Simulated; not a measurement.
The gradient vanishes at this geometry of GeF(OH)3.

```xyz
8

Ge     0.0711    -0.0094    -0.0810
O      1.1040    -0.4360     1.2912
H      1.8660    -0.9594     0.9863
O      0.4337     1.6188    -0.6591
H     -0.3237     1.9846    -1.1493
O     -1.6531    -0.0621     0.3224
H     -1.9210    -0.9473     0.6250
F      0.4230    -1.1894    -1.3353
```
Charge 0, spin multiplicity 1.

Is this stationary point a minimum or a saddle point for PBE/def2-TZVP, restricted? Give the evidence from the Hessian.

Minimum. Modes (cm⁻¹): 70, 116, 176, 228, 244, 247, 250, 260, 649, 690, 724, 734, 918, 930, 939, 3717, 3717, 3721.
